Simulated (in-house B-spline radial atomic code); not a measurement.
## Ionising the berkelium ion Bk³⁺ with different functionals

Computed with a radial B-spline atomic code at the basis-set limit: scalar-relativistic (spin-free X2C) Hamiltonian, Fermi nucleus of rms radius 5.81532 fm, spin-polarised at highest spin, spherical fractional occupations for the functionals, the average over the highest-spin determinants for Hartree-Fock. The ionisation energy is the difference of two self-consistent energies, [Rn] 5f8 → [Rn] 5f7, without Breit or QED terms; ε is the level of the shell that loses the electron (its least bound occupied spin orbital). There is no spin-orbit coupling in this Hamiltonian.

Hybrids are left out here: with spherical fractional occupations of an open shell their exact exchange keeps a self-interaction that integer-occupation calculations don't have.

```csv
method,rung,ΔSCF (eV),-ε(5f) (eV)
Hartree-Fock,Hartree-Fock,32.79,35.39
LDA VWN5,LDA,37.42,29.93
LDA PW92,LDA,37.42,29.92
LDA exchange-only,LDA,35.36,27.95
PBE,GGA,36.96,29.49
PBEsol,GGA,?,?
BLYP,GGA,36.82,29.35
RPBE,GGA,36.88,29.41
PW91,GGA,37.07,29.59
BP86,GGA,37.13,29.65
AM05,GGA,37.11,29.62
OLYP,GGA,?,?
TPSS,meta-GGA,36.59,29.14
SCAN,meta-GGA,36.33,28.97
r2SCAN,meta-GGA,35.86,28.49
M06-L,meta-GGA,35.75,28.36
revTPSS,meta-GGA,36.60,29.16
```

(1) What does PBEsol give?

(2) What does OLYP give?

(3) How do they compare with the NIST value?

## Answers

(1) ΔSCF 37.06 eV, and -ε(5f) = 29.58 eV.

(2) ΔSCF 37.15 eV, and -ε(5f) = 29.64 eV.

(3) NIST lists 36.0 eV ± 0.4 (semi-empirical, ground level to ground level). Errors run from -3.21 to +1.42 eV; r2SCAN is closest (-0.14 eV), though others lie within the uncertainty of it, and part of that can be cancellation, since the calculations leave out spin-orbit coupling, Breit-QED terms, multiplet and fine-structure energies. Hartree-Fock also lacks correlation.

Run times: 17 timed runs behind this needed 0.45 to 1.4 s of wall time each (median 0.5 s), on one thread (processor not recorded).
